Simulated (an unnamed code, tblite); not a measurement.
Complexes of W with 0 d electrons: gap (eV) at several levels, gas phase, relaxed structures; the unnamed code, xTB through tblite. Core potentials for W in the def2 sets, no spin–orbit coupling. Names give formal oxidation states. The structures are stationary points that may keep the symmetry of their start. Remarks come from the PBE and PBE0 runs and from stability tests at other levels; not every state was tested.

```csv
species,state,geometry,GFN1-xTB,PBE-D4/def2-SVP,r2SCAN-D4/def2-TZVP,PBE0-D4/def2-SVP,PBE0-D4/def2-TZVP,remarks
WBr6,singlet,PBE-D4/def2-SVP,2.01,1.40,1.62,2.92,2.98,–
W(NH)2Br2 (WBr2N2H2),singlet,PBE-D4/def2-SVP,3.43,3.53,3.82,5.50,5.43,restricted SCF unstable in HF
W(NH)2(OSiMe3)2 (C6H20N2O2Si2W),singlet,PBE-D4/def2-SVP,4.13,4.45,4.81,6.57,6.54,–
WO2(CH3)2 (C2H6O2W),singlet,PBE0-D4/def2-SVP,4.07,4.12,4.52,6.29,6.30,–
WS2(NMe2)2 (C4H12N2S2W),singlet,PBE-D4/def2-SVP,2.51,2.31,2.54,4.08,4.06,–
WO2F2,singlet,PBE-D4/def2-SVP,5.72,4.62,5.03,6.99,6.97,–
W(CMe)(NH2)3 (C2H9N3W),singlet,r2SCAN-D4/def2-SVP,4.08,4.14,4.56,6.00,5.97,restricted SCF unstable in HF
```

Q: Estimate the column for PBE-D4/def2-TZVP.

A: WBr6 1.42; W(NH)2Br2 (WBr2N2H2) 3.46; W(NH)2(OSiMe3)2 (C6H20N2O2Si2W) 4.43; WO2(CH3)2 (C2H6O2W) 4.08; WS2(NMe2)2 (C4H12N2S2W) 2.29; WO2F2 4.59; W(CMe)(NH2)3 (C2H9N3W) 4.11.

Over the 7 species that have every level, the mean is 3.71 at GFN1-xTB, 3.51 at PBE-D4/def2-SVP, 3.48 at PBE-D4/def2-TZVP, 3.84 at r2SCAN-D4/def2-TZVP, 5.48 at PBE0-D4/def2-SVP, 5.47 at PBE0-D4/def2-TZVP. Orbital gaps grow with the share of exact exchange and aren't one observable across functionals.

Timing: 107 timed runs behind this (inputs of 5 to 33 atoms), on 1 to 4 threads of various AMD EPYC, Arm Neoverse and Intel Xeon processors, plus one NVIDIA H100 GPU for 26 of the runs. Of these: r2SCAN-D4/def2-SVP relaxation in the unnamed code (15 atoms), 20 s on 2 threads. Each time covers all that its run computed. The hosts and some GPUs were shared, so the times are rough. The unnamed code was a development build.
